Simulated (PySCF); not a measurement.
A small calculation by hand: oscillator strength and radiative lifetime

Ga(H)(F)2(AsH3) (AsF2GaH4), SMILES [AsH3].[F][GaH][F] (of its parts, which are bonded in the computed structure), neutral, multiplicity 1.

Geometry optimised at B3LYP-D3(BJ)/def2-SVP. The structure was generated by enumeration; whether it is a known compound was not checked.

TDDFT-ωB97X/def2-SVPD (PySCF) puts the first singlet state with f over 0.02 at 7.33 eV (vertical), with the transition dipole (-0.238, 0.321, 0.000) in atomic units.

Question: Find the oscillator strength, the wavelength and the radiative lifetime that this transition would have in vacuum if emission retraced absorption.

Answer: 
|μ|² = 0.1597 au, so |μ| = 1.02 D. ΔE = 7.33/27.211 = 0.2694 hartree. f = (2/3) ΔE |μ|² = 0.029 (the program prints 0.029).
λ = 1239.84/7.33 = 169 nm; ν = 59120 cm⁻¹.
Einstein's coefficient A = 0.6670 ν² f s⁻¹ (ν in cm⁻¹) = 6.7e7 s⁻¹, so τ = 1/A = 15 ns. This state is S1. The figure is the radiative limit of this one transition; relaxation, internal conversion, crossing to triplets and a medium change what is measured.
